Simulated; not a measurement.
Values are calculated unless marked as measured or tabulated.
Th18+, 72 electrons, occupied as [Xe] 4f14 5d4 (the NIST ground configuration).

Level of theory: scalar-relativistic Kohn-Sham, LB94 model potential, spin-polarised, spherical densities, finite nucleus; open shells are filled with parallel spins first (spin-orbit coupling, left out, can overturn this in heavy ions); Fermi nuclear charge, rms radius 5.7848 fm (a radial shooting solver on a logarithmic mesh with Libxc functionals).

Energy parts (hartree):
| part | energy |
|---|---|
| kinetic | 30737.1791 |
| electron-nucleus | -65492.1045 |
| Hartree | 8868.8439 |
(The LB94 potential has no energy functional, so no total or exchange-correlation energy is given.)

Orbitals (lengths in bohr, moments of r in powers of bohr; <r^-3> diverges for s and p1/2; r(max) is where P^2 peaks):
| orbital | occ. | eigenvalue (hartree) | <r^-3> | r(max) |
|---|---|---|---|---|
| 1s down | 1 | -4065.515 | - | 0.008446 |
| 1s up | 1 | -4065.513 | - | 0.008445 |
| 2s up | 1 | -766.0451 | - | 0.04990 |
| 2s down | 1 | -766.0338 | - | 0.04990 |
| 2p up | 3 | -643.9827 | 43550 | 0.04238 |
| 2p down | 3 | -643.9745 | 43550 | 0.04238 |
| 3s up | 1 | -202.4659 | - | 0.1411 |
| 3s down | 1 | -202.4527 | - | 0.1411 |
| 3p up | 3 | -168.3654 | 10470 | 0.1433 |
| 3p down | 3 | -168.3521 | 10470 | 0.1433 |
| 3d up | 5 | -137.6684 | 1189 | 0.1169 |
| 3d down | 5 | -137.6445 | 1188 | 0.1170 |
| 4s up | 1 | -60.89501 | - | 0.3146 |
| 4s down | 1 | -60.86383 | - | 0.3147 |
| 4p up | 3 | -49.74866 | 2717 | 0.3352 |
| 4p down | 3 | -49.72633 | 2712 | 0.3353 |
| 4d up | 5 | -38.13706 | 281.2 | 0.3384 |
| 4d down | 5 | -38.12136 | 280.6 | 0.3386 |
| 4f up | 7 | -25.70800 | 62.95 | 0.2943 |
| 4f down | 7 | -25.69859 | 62.83 | 0.2944 |
| 5s down | 1 | -23.23116 | - | 0.6474 |
| 5s up | 1 | -23.22771 | - | 0.6486 |
| 5p up | 3 | -19.59253 | 706.2 | 0.7145 |
| 5p down | 3 | -19.56730 | 716.8 | 0.7124 |
| 5d up | 4 | -15.57595 | 65.96 | 0.7928 |
| 5d down | 0 | -15.52382 | 67.20 | 0.7896 |

The highest occupied level is 5d up at -423.84 eV. For comparison, the ionisation energy in NIST's Atomic Spectra Database is 424 eV (theoretical). In exact Kohn-Sham theory the highest level is minus the ionisation energy, but local and semilocal functionals leave it too shallow, through self-interaction and a potential that decays too fast; potentials with the right tail come closer. The electron density at the nucleus is 5.734e+06 e/bohr^3 (large components only). Spin moment in Bohr magnetons: 4. The spin density at the nucleus is -40.83 e/bohr^3 (1s 1.79, 2s -19.59, 3s 20.05, 4s 21.42, 5s -64.51).

Cost: the run behind this took 0.27 s of wall time on one thread (processor not recorded).
